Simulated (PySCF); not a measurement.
## Heteronuclear NMR

Geometry:
| atom | x (Å) | y (Å) | z (Å) |
| --- | --- | --- | --- |
| C1 | -0.588 | 1.511 | 0.267 |
| C2 | -0.159 | 0.052 | 0.137 |
| C3 | -1.315 | -0.898 | 0.436 |
| C4 | 0.515 | -0.245 | -1.227 |
| O5 | 1.845 | -0.590 | -0.902 |
| C6 | 2.027 | -0.558 | 0.431 |
| O7 | 3.052 | -0.812 | 0.970 |
| O8 | 0.903 | -0.203 | 1.063 |
| H9 | 0.254 | 2.173 | 0.074 |
| H10 | -1.383 | 1.726 | -0.441 |
| H11 | -0.947 | 1.697 | 1.275 |
| H12 | -1.696 | -0.707 | 1.435 |
| H13 | -0.978 | -1.931 | 0.388 |
| H14 | -2.114 | -0.748 | -0.285 |
| H15 | 0.526 | 0.628 | -1.885 |
| H16 | 0.048 | -1.085 | -1.748 |

- GFN2-xTB structure
- shielding tensors at PBE0/pcSseg-1 (GIAO)
- run in PySCF 2.14
- a single conformation, gas phase, relativity neglected, fast rotation and ring inversion assumed for equivalent nuclei

Problem. Predict the 17O NMR data.

Solution. 
```
atoms            environment  σ (ppm)  δ (ppm)
   O7  ester carbonyl oxygen     37.6    232.4
   O8    ester alkoxy oxygen    146.4    133.4
   O5    ester alkoxy oxygen    181.1    101.8
```

Shieldings were converted by a linear fit to measured shifts: 17O: δ = 266.70 − 0.911σ (rms 10.7 ppm, 155 shifts, 12.2 ppm with the 3 outliers that the fit left out vs liquid water, solution or neat liquid). A few per cent of atoms miss by over 2 rms, more outside the fitted compound classes.

On a 500 MHz spectrometer 17O resonates near 67.8 MHz, so 1 ppm is 67.8 Hz.

The PBE0/pcSseg-1 NMR shielding run behind this (16 atoms in its input) took 35 s (wall time) on one thread of Arm Neoverse V1, with a peak memory of 0.86 GiB. The host was shared, so the time is rough.
